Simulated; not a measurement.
The same ligand exchange along the group Ti, Zr, Hf.

Isolated molecules relaxed with PBE0-D4/def2-TZVP; ΔE leaves out vibrations. CCSD(T)/CBS adds triple-zeta CCSD(T) − MP2 to the extrapolated MP2 energy (def2 sets, frozen cores). This one scheme is used for every species. Functionals use def2-TZVPP. Elements past krypton have def2 core potentials. For Hf, Ti, Zr outer-core shells are correlated without core-valence functions, which leaves a few kJ/mol of doubt a bond. Scalar relativity is left out up to krypton.

```csv
reaction,PBE-D4 (kcal/mol),ωB97X-V (kcal/mol),CCSD/CBS(def2) (kcal/mol)
`[CH3][Ti]([CH3])([Cl])[Cl]` + HCl → `[CH3][Ti]([Cl])([Cl])[Cl]` + CH₄,-47.0,-45.2,-44.0
`[CH3][Zr]([CH3])([Cl])[Cl]` + HCl → `[CH3][Zr]([Cl])([Cl])[Cl]` + CH₄,-50.9,-51.5,-50.8
`[CH3][Hf]([CH3])([Cl])[Cl]` + HCl → `[CH3][Hf]([Cl])([Cl])[Cl]` + CH₄,-50.1,-51.0,-50.4
```

Q: Give the CCSD(T)/CBS values in the same order. (Estimate.)

A: the program gave: -45.7, -51.2, -50.7 kcal/mol.

Largest T1 diagnostic: 0.022, for `[CH3][Ti]([Cl])([Cl])[Cl]`.

Wall times of runs on species here: CCSD(T)/def2-TZVPP single point (8 runs), 0.25 s to 7.2 min each. They ran on 2 to 4 threads of various AMD EPYC, Arm Neoverse and Intel Xeon processors (where recorded). Some shared hosts; development build.
